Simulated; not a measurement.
A nudged elastic band was laid between two geometries of CH₅SSb (8 atoms, charge 0, multiplicity 1).

The calculation used an electronic-structure code, RKS revPBE-D4/def2-mTZVP.

```json
{"movable images": "7", "climbing image": "yes", "spring": "5.0 eV/Å²", "optimiser": "quadratic models (default)", "start path": "IDPP", "force threshold": "0.03 eV/Å", "iteration limit": "60", "end points": "relaxed"}
```

Initial state:

```xyz
8
Properties=species:S:1:pos:R:3
C -0.798 1.170 -0.524
S -0.404 0.166 0.980
Sb 1.029 -1.556 -0.067
H -1.299 0.571 -1.294
H 0.098 1.645 -0.944
H -1.486 1.959 -0.189
H 2.426 -1.233 0.923
H 0.527 -2.778 1.059
```

Final state:

```xyz
8
Properties=species:S:1:pos:R:3
C -0.347 1.135 -0.019
S -1.480 -0.303 0.204
Sb 0.097 -2.193 0.091
H 0.168 1.082 -0.986
H 0.392 1.183 0.792
H -0.971 2.040 0.008
H 0.960 -1.557 -1.284
H 1.273 -1.445 1.139
```

Problem. Which bonds break or form, and what moves?

Solution. No bond is made or broken. The dihedral C1–S2–Sb3–H8 goes from -148 to 45°.

Problem. Give the energies along the band, and the barrier.

Solution. The run converged. The highest image is number 4 of 0 to 8, 7.6 kJ/mol above the first end and 12.5 kJ/mol above the last; the last end lies 4.9 kJ/mol below the first. A vibrational analysis at the climbing image gives one clearly imaginary mode, 126i cm⁻¹: a first-order saddle point.

```json
{"image": "0", "path coordinate (Å)": "0.00", "energy (kJ/mol)": "0.0", "dihedral C1–S2–Sb3–H8 (°)": "-148"}
{"image": "1", "path coordinate (Å)": "0.67", "energy (kJ/mol)": "0.6", "dihedral C1–S2–Sb3–H8 (°)": "-172"}
{"image": "2", "path coordinate (Å)": "1.35", "energy (kJ/mol)": "2.7", "dihedral C1–S2–Sb3–H8 (°)": "164"}
{"image": "3", "path coordinate (Å)": "2.02", "energy (kJ/mol)": "5.6", "dihedral C1–S2–Sb3–H8 (°)": "140"}
{"image": "4", "path coordinate (Å)": "2.70", "energy (kJ/mol)": "7.6", "dihedral C1–S2–Sb3–H8 (°)": "114"}
{"image": "5", "path coordinate (Å)": "3.21", "energy (kJ/mol)": "5.7", "dihedral C1–S2–Sb3–H8 (°)": "94"}
{"image": "6", "path coordinate (Å)": "3.73", "energy (kJ/mol)": "1.1", "dihedral C1–S2–Sb3–H8 (°)": "75"}
{"image": "7", "path coordinate (Å)": "4.25", "energy (kJ/mol)": "-3.3", "dihedral C1–S2–Sb3–H8 (°)": "58"}
{"image": "8", "path coordinate (Å)": "4.76", "energy (kJ/mol)": "-4.9", "dihedral C1–S2–Sb3–H8 (°)": "45"}
```

Problem. What is the geometry of the highest image?

Solution. 
```xyz
8
Properties=species:S:1:pos:R:3:forces:R:3
C -0.384 1.241 -0.104 0.00 0.00 0.00
S -1.324 -0.285 0.338 0.00 0.00 0.00
Sb 0.242 -2.039 -0.492 0.00 0.00 0.00
H -0.190 1.305 -1.182 0.00 0.00 0.00
H 0.563 1.298 0.449 0.00 0.00 0.00
H -1.021 2.088 0.186 0.00 0.00 0.00
H 1.622 -0.989 -0.345 0.00 0.00 0.00
H 0.584 -2.676 1.094 0.00 0.00 0.00
```

Problem. What are the harmonic wavenumbers there?

Solution. 126i, 157, 181, 318, 580, 593, 683, 798, 953, 963, 1336, 1447, 1461, 1814, 1834, 2977, 3057, 3063 cm⁻¹.

The run took 2.2 min on 2 threads of Arm Neoverse V2 (shared host), peak memory 0.16 GiB.
